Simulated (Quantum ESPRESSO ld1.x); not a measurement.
Input (ld1.x (Quantum ESPRESSO 7.5)):

```
 &input
    atom='U',
    iswitch=1,
    rel=1,
    lsd=1,
    dft='PZ',
    config='[He] 2s2 2p4',
    verbosity='high',
    prefix='ld1',
    max_out_wfc=37,
    file_charge='ld1.rho',
 /
```

Command: `OMP_NUM_THREADS=1 ld1.x < ld1.in > ld1.out`

Output:

```
     Program LD1 v.7.5 starts

     --------------------------- All-electron run ----------------------------

     scalar relativistic calculation

     atomic number is 92.00
     dft =PZ   lsd =1 sic =0 latt =0  beta=0.20 tr2=1.0E-14
     Exchange-correlation= PZ
                           (   1   1   0   0   0   0   0)
     mesh =2141 r(mesh) =  99.30654 a.u. xmin = -8.00 dx = 0.00800
     1 Ry =  13.60569312 eV, c = 137.03599908

     n l     nl                  e(Ry)          e(Ha)          e(eV)
     1 0     1S 1( 1.00)   -9245.848300815   -4622.924150408-125796.1746426
     2 0     2S 1( 1.00)   -2250.425558361   -1125.212779181 -30618.5995432
     2 1     2P 1( 3.00)   -1986.213808942    -993.106904471 -27023.8155611
     1 0     1S 2( 1.00)   -9242.366607312   -4621.183303656-125748.8037893
     2 0     2S 2( 1.00)   -2245.255581752   -1122.627790876 -30548.2584280
     2 1     2P 2( 1.00)   -1980.376159145    -990.188079573 -26944.3902894

     final scf error:  4.8E-15 reached in  12 iterations

     Etot =  -32294.571179 Ry,  -16147.285590 Ha, -439390.025007 eV
     Total magnetization:    2.00 Bohr mag.

     Ekin =   40936.295827 Ry,   20468.147914 Ha,  556966.678615 eV
     Encl =  -74416.520860 Ry,  -37208.260430 Ha,-1012488.346102 eV
     Eh   =    1463.702988 Ry,     731.851494 Ha,   19914.693678 eV
     Exc  =    -278.049135 Ry,    -139.024567 Ha,   -3783.051198 eV

     normalization and overlap integrals

     s(1S/1S) =  1.000000  <r> =   0.0136  <r2> =    0.0003  r(max) =   0.0081
     s(1S/2S) = -0.055255
     s(2S/2S) =  1.000000  <r> =   0.0561  <r2> =    0.0037  r(max) =   0.0477
     s(2P/2P) =  1.000000  <r> =   0.0519  <r2> =    0.0033  r(max) =   0.0404
     s(1S/1S) =  1.000000  <r> =   0.0136  <r2> =    0.0003  r(max) =   0.0081
     s(1S/2S) = -0.055211
     s(2S/2S) =  1.000000  <r> =   0.0562  <r2> =    0.0037  r(max) =   0.0477
     s(2P/2P) =  1.000000  <r> =   0.0520  <r2> =    0.0033  r(max) =   0.0407

     ------------------------ End of All-electron run ------------------------
```

Run on one thread of a shared host, so times are rough (Intel(R) Xeon(R) Processor @ 2.60GHz): 0.53 s of CPU time, 0.55 s wall, 12 iterations on 2141 mesh points.
